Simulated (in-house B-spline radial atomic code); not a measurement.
# Binding energies in Po II (Po+)

NIST's tabulated ground configuration is [Xe] 4f14 5d10 6s2 6p3; each binding energy is the energy of the ion with one electron taken from that subshell, relaxed, less that of the parent. Method: Dirac-Kohn-Sham LDA VWN5, spherical fractional occupations, Fermi nucleus of rms radius 5.5628 fm. Calculated with a radial B-spline atomic code at the basis-set limit. Energies include first-order Breit, QED and recoil terms.

| subshell | X-ray name | binding energy (eV) | -ε (eV) | relaxation (eV) |
| --- | --- | --- | --- | --- |
| 1s | K | 93161.7 | 92971.9 | -666.4 |
| 2s | L1 | 16830.7 | 16774.4 | -125.3 |
| 2p1/2 | L2 | 16234 | 16138.1 | -163.0 |
| 2p3/2 | L3 | 13777.1 | 13684.6 | -133.0 |
| 3s | M1 | 4100 | 4076.8 | -37.6 |
| 3p1/2 | M2 | 3813.2 | 3786.1 | -40.6 |
| 3p3/2 | M3 | 3263.1 | 3235.0 | -35.8 |
| 3d3/2 | M4 | 2793.1 | 2755.0 | -43.3 |
| 3d5/2 | M5 | 2676.7 | 2638.5 | -41.6 |
| 4s | N1 | 967.7 | 953.7 | -17.2 |
| 4p1/2 | N2 | 840.7 | 826.4 | -17.2 |
| 4p3/2 | N3 | 704 | 689.4 | -16.1 |
| 4d3/2 | N4 | 496.6 | 481.3 | -15.9 |
| 4d5/2 | N5 | 471.1 | 455.7 | -15.6 |
| 4f5/2 | N6 | 200.6 | 184.8 | -15.5 |
| 4f7/2 | N7 | 194.6 | 178.8 | -15.4 |
| 5s | O1 | 188.6 | 179.9 | -9.3 |
| 5p1/2 | O2 | 143.3 | 134.9 | -8.9 |
| 5p3/2 | O3 | 115.7 | 107.5 | -8.3 |
| 5d3/2 | O4 | 51.19 | 43.83 | -7.34 |
| 5d5/2 | O5 | 47.6 | 40.36 | -7.18 |
| 6s | P1 | 30.09 | 25.18 | -4.98 |
| 6p | - | 17.48 | 13.41 | -4.08 |

Relaxation = -ε minus the binding energy without Breit, QED and recoil terms. With a density functional, K lines can miss by some tenths of a per cent, more in light atoms. For a density functional the relaxation so defined is negative, because -ε of a Kohn-Sham level is smaller than the binding energy.

Emission lines follow as differences of binding energies, with λ = 12398.42 eV·Å / E:

```csv
line,holes,energy (eV),wavelength (Å)
K-L3,1s → 2p3/2,79384.6,0.15618
K-L2,1s → 2p1/2,76927.7,0.16117
K-M3,1s → 3p3/2,89898.6,0.13792
L3-M5,2p3/2 → 3d5/2,11100.4,1.1169
L2-M4,2p1/2 → 3d3/2,13440.9,0.92244
L1-M3,2s → 3p3/2,13567.6,0.91383
L3-M1,2p3/2 → 3s,9677.1,1.2812
L2-N4,2p1/2 → 4d3/2,15737.4,0.78783
M5-N7,3d5/2 → 4f7/2,2482.1,4.9951
M4-N6,3d3/2 → 4f5/2,2592.5,4.7824
```

What screening constant σ does Moseley's law, E = (3/4)·13.6057 eV·(Z - σ)², need for K-L3?

σ = -4.20.

Moseley's non-relativistic formula needs a falling, then negative, screening constant for heavy elements, because relativity binds the 1s electron more strongly than the formula allows.

What does it cost to remove both a 4f5/2 and a 5s electron?

411.04 eV, which is 21.83 eV more than the two single binding energies together.

What does it cost to remove both a 3p3/2 and a 3d5/2 electron?

6017.2 eV, which is 77.38 eV more than the two single binding energies together.

What does it cost to remove both a 4d3/2 and a 5p1/2 electron?

661.12 eV, which is 21.19 eV more than the two single binding energies together.

Run times: 37 timed runs behind this took 1.1 to 1.6 s of wall time each (median 1.2 s), on one thread (processor not recorded).
